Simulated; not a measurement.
A geometry optimisation was started from the structure below. [VOF2]+, start shape: T-shaped, trans F/O.

```xyz
4

V     -0.5466     0.0000     0.0336
O     -0.5466     0.0000     2.0855
F     -0.5466     0.0000    -2.1526
F      1.6397     0.0000     0.0336
```
Charge +1, spin multiplicity 1.

Task: Describe the outcome of relaxing it with PBE0-D3(BJ)/def2-TZVP, restricted.

Result: After 11 energy evaluations the energy has fallen by 231.3 kcal/mol and the intended bonds are there, in a shape that is pyramidal, angles summing to 333°. The end point (Cs): minimum.

Final distances V1–O2 1.513 Å, V1–F3 1.667 Å, V1–F4 1.667 Å; angles at V1 108, 108, 116°.

The run left the plane of its flat start without a push: numerical noise or an electronic solution of lower symmetry broke it. Bonds are judged by distance (1.2 times the sum of covalent radii, 1.32 for bridging hydrogen, 1.5 where pieces are held stiffly; atoms across a flat four-ring of two O, N, S or halogen bridges, and doubly bridged s-block atoms, are not joined).

The first relaxation and Hessian took roughly 100 core-seconds.
